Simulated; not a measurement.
The numbers below are computed, except where a source is named.
The actinium ion Ac3+, configuration [Xe] 4f14 5d9 6s2 6p6 7p1 (not the ground configuration). Code: a radial shooting solver on a logarithmic mesh with Libxc functionals. Model: Dirac Kohn-Sham, PW91, spin-unpolarised, spherical densities, point nucleus; open shells fill j = l - 1/2 first.

Normalised radial functions P(r) = r R(r) (large component), r in bohr:

r            5d3/2    6s1/2    7p1/2
0.0009017   0.0000   0.0562   0.0037
0.001242    0.0001   0.0690   0.0050
0.001696    0.0002   0.0830   0.0067
0.002336    0.0004   0.0983   0.0093
0.003192    0.0008   0.1124   0.0129
0.004395    0.0016   0.1230   0.0182
0.006005    0.0033   0.1250   0.0255
0.008269    0.0071   0.1116   0.0357
0.0113      0.0150   0.0762   0.0484
0.01556     0.0314   0.0119   0.0629
0.02125     0.0628  -0.0734   0.0745
0.02927     0.1212  -0.1583   0.0753
0.03999     0.2133  -0.1887   0.0537
0.05507     0.3383  -0.1079   0.0008
0.07523     0.4444   0.0812  -0.0679
0.1036      0.4284   0.2550  -0.1069
0.1415      0.1724   0.1883  -0.0547
0.1949     -0.3043  -0.1549   0.0792
0.2663     -0.6490  -0.3744   0.1496
0.3667     -0.4339  -0.0596   0.0234
0.501       0.3283   0.4664  -0.1822
0.6899      1.0638   0.4079  -0.1752
0.9425      1.1606  -0.3338   0.1113
1.298       0.7205  -0.9400   0.3438
1.773       0.2723  -0.8393   0.1719
2.442       0.0550  -0.3804  -0.3057
3.336       0.0055  -0.0901  -0.6126
4.594       0.0002  -0.0091  -0.4995
6.276       0.0000  -0.0003  -0.2043
8.643       0.0000  0.0000  -0.0336
11.81       0.0000  0.0000  -0.0019

5d3/2: eigenvalue -116.27 eV, 2 radial nodes at r = 0.160, 0.444 bohr, <r> = 0.933 bohr, 90 % of the charge inside 1.36 bohr. 6s1/2: eigenvalue -69.085 eV, 5 radial nodes at r = 0.0163, 0.0667, 0.171, 0.379, 0.832 bohr, <r> = 1.55 bohr, 90 % of the charge inside 2.19 bohr. 7p1/2: eigenvalue -18.495 eV, 5 radial nodes at r = 0.0553, 0.163, 0.379, 0.849, 2.01 bohr, <r> = 3.81 bohr, 90 % of the charge inside 5.35 bohr.

Timing: the run behind this took 0.29 s on one thread (processor not recorded).
